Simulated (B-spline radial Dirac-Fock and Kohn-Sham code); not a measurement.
## Auger decay of the M1 hole in Bh⁵⁺

System: bohrium as Bh⁵⁺, [Rn] 5f14 6d2 (predicted ground configuration).

Calculated with a radial B-spline solver, using one-electron (LDA, Dirac) transition rates at Dirac-Fock energies. Kinetic energies are configuration averages from the vacuum level; the two-hole energies are estimated from single-hole states.

```csv
transition,kinetic energy (eV),width (meV),share (%)
M1-M2O3,8.37,416,2.0
M1-M3N2,40.32,1010,4.8
M1-M2O5,180.4,317,1.5
M1-M4N1,545.2,579,2.7
M1-M3N3,612.9,395,1.9
M1-M5N1,902.7,758,3.6
M1-M3N5,1062.5,610,2.9
M1-M4N3,1344.9,297,1.4
M1-M3N6,1527.5,4160,19.6
M1-M3N7,1556.4,4800,22.6
M1-M5N3,1702.7,297,1.4
M1-M5N5,2154.3,280,1.3
M1-M3O6,2351.8,499,2.3
M1-M3O7,2356.3,562,2.6
M1-M5N6,2618.7,285,1.3
M1-M5N7,2648.9,383,1.8
```

Coster-Kronig rates are the weakest part of this model and often come out 1.5 to 2.5 times too large. The listed channels hold 74 % of the non-radiative rate. Summed by principal shells, of 21.3 eV in all: MMN 71.3 %, MMO 17.0 %, MNN 6.6 %, MNO 2.4 %, MMP 2.1 %, MNP 0.3 %.
